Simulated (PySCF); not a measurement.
# Electron correlation in Ac⁷⁶⁺ (actinium, charge +76)

[Ne] 3s2 3p1, 2P determinant. Computed with PySCF 2.14 in an even-tempered Gaussian basis (17 s from 25 bohr⁻², ratio 2.5; 12 p from 33 bohr⁻², ratio 2.5; 4 d from 120 bohr⁻², ratio 2.7; 4 f from 190 bohr⁻², ratio 2.7), with scalar relativity by spin-free X2C-1e. Frozen: 1s2; 11 electrons correlated; the 17 highest virtual orbitals of each spin left out.

| level | correlation energy (mhartree) |
| --- | --- |
| CCSD | -536.15 |
| (T) | -0.23 |
| CCSD(T) | -536.38 |

Diagnostics: T1 = 0.00016, D1 = 0.0007, largest double amplitude 0.020.

Task: Is a single reference adequate?

Result: Yes, within this model without spin-orbit coupling: T1 lies below 0.03 and no double amplitude reaches 0.07.

At this charge the one-electron X2C treatment keeps the bare 1/r₁₂, with no two-electron picture change or Breit term. The effect here is smaller than on the frozen 1s shell; and a scalar Hamiltonian misses the large spin-orbit splitting of the p shells, which matters for ns² → np² pairs.
